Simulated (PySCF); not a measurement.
**UHF on At²⁺ (astatine, charge +2)**

Configuration: [Xe] 4f14 5d10 6s2 6p3, high-spin 4S determinant. Computed with PySCF 2.14 in aug-cc-pVQZ-PP with one added diffuse shell each of s, p, d, f, g type with ECP60MDF (8s8p6d4f3g, 117 functions), with scalar relativity through the core potential.

```
Total energy             : -260.420019 hartree
One-electron energy      : -437.5759 hartree
Hartree (Coulomb) energy : 195.0289 hartree
Exchange energy          : -17.8730 hartree
⟨S²⟩                     : 3.7537
⟨L²⟩                     : 0.000
Sum of ⟨r⟩               : 29.35 bohr
Sum of ⟨r²⟩              : 48.09 bohr²
```

```tsv
shell	electrons	mean orbital energy (hartree)	rms radius, mean of both spins (bohr)
5s α	1	-8.52354	0.851
5s β	1	-8.49656	0.851
5p α	3	-5.81006	0.960
5p β	3	-5.78814	0.960
5d α	5	-2.53002	1.19
5d β	5	-2.50596	1.19
6s α	1	-1.68898	2.04
6s β	1	-1.42172	2.04
6p α	3	-1.05294	2.48
```

Energies and moments cover only the electrons outside the core potential. Spin-orbit coupling, which splits the p, d and f shells strongly at this Z, is absent. Spin-orbit coupling is strong in this species (close to jj coupling), so the high-spin LS determinant is a model state, not a physical level.
